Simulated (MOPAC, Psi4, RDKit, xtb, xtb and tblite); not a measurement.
Two geometries of SMILES COc1cccc(C(C)C)c1, relaxed at GFN2-xTB with one dihedral held; other torsions can differ between them too.

Structure A

```
25

C     -4.1486     0.4858     0.2408
O     -2.8441     0.8762     0.5995
C     -1.8031     0.1239     0.1287
C     -1.8244    -0.5715    -1.0736
C     -0.6903    -1.2523    -1.4832
C      0.4628    -1.2327    -0.7239
C      0.5048    -0.5217     0.4716
C      1.7573    -0.4795     1.3129
C      2.1426    -1.8827     1.7858
C      2.9081     0.1679     0.5398
C     -0.6321     0.1519     0.8832
H     -4.3903     0.7734    -0.7885
H     -4.8170     1.0134     0.9200
H     -4.2881    -0.5934     0.3550
H     -2.7136    -0.5958    -1.6844
H     -0.7108    -1.7978    -2.4156
H      1.3335    -1.7699    -1.0673
H      1.5528     0.1341     2.1969
H      3.0095    -1.8341     2.4413
H      2.3868    -2.5221     0.9413
H      1.3192    -2.3367     2.3329
H      3.7876     0.2522     1.1746
H      2.6251     1.1633     0.2048
H      3.1702    -0.4256    -0.3324
H     -0.6358     0.7185     1.8022
```

Structure B

```
25

C      4.1158     0.3364     0.4601
O      2.8699     0.9839     0.5790
C      1.8173     0.3054    -0.0123
C      0.9045    -0.3675     0.7872
C     -0.1678    -1.0128     0.1972
C     -0.3242    -1.0009    -1.1762
C      0.5870    -0.3356    -1.9889
C      0.4229    -0.3078    -3.4891
C     -0.8800     0.3944    -3.8775
C      0.4715    -1.7226    -4.0702
C      1.6582     0.3127    -1.3922
H      4.3943     0.1792    -0.5879
H      4.8458     0.9900     0.9344
H      4.1075    -0.6337     0.9713
H      1.0359    -0.3652     1.8584
H     -0.8843    -1.5337     0.8155
H     -1.1660    -1.5133    -1.6169
H      1.2563     0.2632    -3.9132
H     -0.9601     0.4667    -4.9600
H     -1.7410    -0.1551    -3.5056
H     -0.9073     1.3982    -3.4596
H      0.4165    -1.6848    -5.1560
H      1.3981    -2.2174    -3.7872
H     -0.3606    -2.3195    -3.7057
H      2.3766     0.8448    -2.0001
```

**Question.** Which is lower in energy at the level B3LYP-D3(BJ)/def2-SVP // GFN2-xTB (Psi4), and by how much?

**Answer.** A is lower, by 2.37 kcal/mol (dihedral C1–O2–C3–C4: 30° in A, 105° in B).

E(B) − E(A) in kcal/mol at the other levels, on the same two geometries: GFN2-xTB (xtb and tblite) 3.12; MMFF94 // GFN2-xTB (RDKit) 1.76; B3LYP/def2-SVP // GFN2-xTB (Psi4) 2.42; PBE/def2-SVP // GFN2-xTB (Psi4) 3.02; PBE-D3(BJ)/def2-SVP // GFN2-xTB (Psi4) 2.98; UFF // GFN2-xTB (RDKit) 3.71; AM1, restricted, heats of formation // GFN2-xTB (MOPAC) 0.76; PM7, restricted, heats of formation // GFN2-xTB (MOPAC) 1.62; GFN1-xTB // GFN2-xTB (xtb) 2.32.
